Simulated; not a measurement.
Correlation energies from several functionals, in hartree. Species: Cu [Ar] 3d10 4s1; Ir73+ [He] 2s2; C3+ [He] 2s1; Ga+ [Ar] 3d10 4s2. All-electron calculation, non-relativistic Kohn-Sham, LDA (Slater exchange, Perdew-Wang correlation), spin-polarised, spherical densities, point nucleus. Program: a radial shooting solver on a logarithmic mesh with Libxc functionals. Every spin shell is full or empty, so the densities are truly spherical. Functionals are evaluated on that one density, not self-consistently.

functional,Cu,Ir73+,C3+,Ga+
PW92,-2.5436,-0.57414,-0.20279,-2.7137
PZ,-2.5387,-0.57685,-0.20197,-2.7098
Wigner,-1.5144,-0.22372,-0.11268,-1.5958
Chachiyo,-2.5035,-0.57199,-0.19918,-2.6728
LYP,-1.3697,-0.14422,-0.071251,-1.4573
revTPSS,-1.3660,-0.11835,-0.057087,-1.4577
SCAN,-1.3652,-0.12388,-0.054703,-1.4507
Tao-Mo,-1.2770,-0.091839,-0.039133,-1.3657

Run times: 4 timed runs behind this needed 0.06 to 0.21 s of wall time each, on one thread (processor not recorded).
